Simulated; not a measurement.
Calculated with an electronic-structure code (gas phase, PBE0-D4/def2-TZVP geometries, no zero-point term in ΔE). CBS: MP2 limit from def2 TZ/QZ plus the TZ coupled-cluster correction, frozen cores. This one scheme is used for every species. DFT in def2-TZVPP. For Br outer-core shells are correlated without core-valence functions, which leaves a few kJ/mol of doubt a bond. Scalar relativity is left out up to krypton. One conformer a species, not always the lowest.

Consider the ligand exchange at the Al–C bond: `[NH2][AlH][CH]=S` + HBr → `[NH2][AlH][Br]` + `C=S`.

| level | ΔE (kJ/mol) |
| --- | --- |
| PBE-D4 | -150.3 |
| BLYP-D4 | -148.2 |
| BHLYP-D4 | -163.8 |
| r2SCAN | -161.1 |
| PBE0 | -160.2 |
| RPA@PBE/def2-TZVPP | -150.5 |
| CCSD/def2-SVP | -158.3 |
| MP2/CBS(def2) | -163.7 |

Task: What does CCSD(T)/CBS give? (Estimate.)

Result: the program gave: -158.9 kJ/mol. The listed levels differ from it by 8.6, 10.7, -4.9, -2.2, -1.3, 8.4, 0.6, -4.8 kJ/mol.

Largest T1 diagnostic among the species: 0.016.

Leaving LDA and LC-ωPBE aside and taking each functional with its dispersion term where it has one, the values, not all of them listed here, spread over 16.2 kJ/mol, from r2SCAN0-D4 to BLYP-D4. LDA lies +5.5 kJ/mol from PBE without D4. The D4 term adds +4.3 kJ/mol with B3LYP and +2.4 kJ/mol with PBE0; it sums over pairs of atoms, weighted by their polarisabilities, and B3LYP, whose exchange is more repulsive, gets the larger term. From BLYP to BHLYP (50 % exact exchange), in def2-TZVPP and without D4, ΔE moves by −13.2 kJ/mol.

B3LYP here is the variant with VWN-RPA as its local correlation; programs differ in this.

CCSD(T)/CBS has its own doubt, a few kJ/mol and more with outer-core shells, so smaller differences from it don't rank the levels.

Wall times of runs on species here (2 to 8 atoms): LC-wPBE/def2-TZVPP single point (3 runs), 0.55 to 1.8 s each; BHLYP-D4/def2-TZVPP single point (4 runs), 0.4 to 2.9 s each; r2SCAN0-D4/def2-TZVPP single point (4 runs), 0.9 to 5.5 s each; PBE0-D4/def2-TZVP vibrational analysis (4 runs), 3.5 to 80 s each. They ran on 2 threads of various AMD EPYC, Arm Neoverse and Intel Xeon processors (where recorded). Some hosts were shared with other jobs. The program was a development build.
